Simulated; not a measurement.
The tantalum ion Ta3+, 70 electrons, occupied as [Xe] 4f14 5d2.

Calculated with a radial shooting solver on a logarithmic mesh with Libxc functionals: Dirac Kohn-Sham, BLYP, spin-unpolarised, spherical densities, point nucleus; open shells are shared between the two j in proportion to 2j + 1.

Energy parts (Ry):
total: -31250.2254
kinetic: 35090.7204
electron-nucleus: -77804.4068
Hartree: 12098.5236
exchange-correlation: -635.0626

Orbitals (lengths in bohr, moments of r in powers of bohr; r(90%) holds 90 % of the orbital's charge):
| orbital | occ. | eigenvalue (Ry) | <r^4> | r(90%) | <1/r> |
|---|---|---|---|---|---|
| 1s1/2 | 2 | -4947.541 | 6.201e-07 | 0.0340 | 85.48 |
| 2s1/2 | 2 | -851.1830 | 0.00009332 | 0.122 | 20.76 |
| 2p1/2 | 2 | -813.5191 | 0.00005638 | 0.108 | 20.72 |
| 2p3/2 | 4 | -720.1221 | 0.00008121 | 0.118 | 17.50 |
| 3s1/2 | 2 | -196.5496 | 0.003463 | 0.300 | 7.615 |
| 3p1/2 | 2 | -179.8255 | 0.003065 | 0.292 | 7.529 |
| 3p3/2 | 4 | -159.7197 | 0.004018 | 0.312 | 6.699 |
| 3d3/2 | 4 | -131.5048 | 0.002742 | 0.285 | 6.591 |
| 3d5/2 | 6 | -127.1256 | 0.002978 | 0.291 | 6.394 |
| 4s1/2 | 2 | -41.69553 | 0.08222 | 0.659 | 3.196 |
| 4p1/2 | 2 | -34.80486 | 0.09035 | 0.676 | 3.085 |
| 4p3/2 | 4 | -30.17264 | 0.1188 | 0.724 | 2.796 |
| 4d3/2 | 4 | -18.85766 | 0.1555 | 0.776 | 2.578 |
| 4d5/2 | 6 | -18.00697 | 0.1697 | 0.793 | 2.509 |
| 4f5/2 | 6 | -3.94687 | 0.6293 | 1.06 | 2.021 |
| 4f7/2 | 8 | -3.80088 | 0.6810 | 1.08 | 1.990 |
| 5s1/2 | 2 | -7.40222 | 2.691 | 1.58 | 1.227 |
| 5p1/2 | 2 | -5.39443 | 4.190 | 1.76 | 1.098 |
| 5p3/2 | 4 | -4.73674 | 5.769 | 1.91 | 0.9991 |
| 5d3/2 | 0.8 | -2.17408 | 25.38 | 2.79 | 0.7025 |
| 5d5/2 | 1.2 | -2.11453 | 27.96 | 2.86 | 0.6829 |

The highest occupied level is 5d5/2 at -28.770 eV. For comparison, the ionisation energy in NIST's Atomic Spectra Database is 35 eV (theoretical). In exact Kohn-Sham theory the highest level is minus the ionisation energy, but local and semilocal functionals leave it too shallow, through self-interaction and a potential that decays too fast; potentials with the right tail come closer. The density falls to 0.001 e/bohr^3 at r = 3.41 bohr.

Beside tabulated values, note that spin-unpolarised runs miss the spin-polarisation part of the exchange energy of open shells.

Cost: the calculation behind this took 0.21 s of wall time on one thread (processor not recorded).
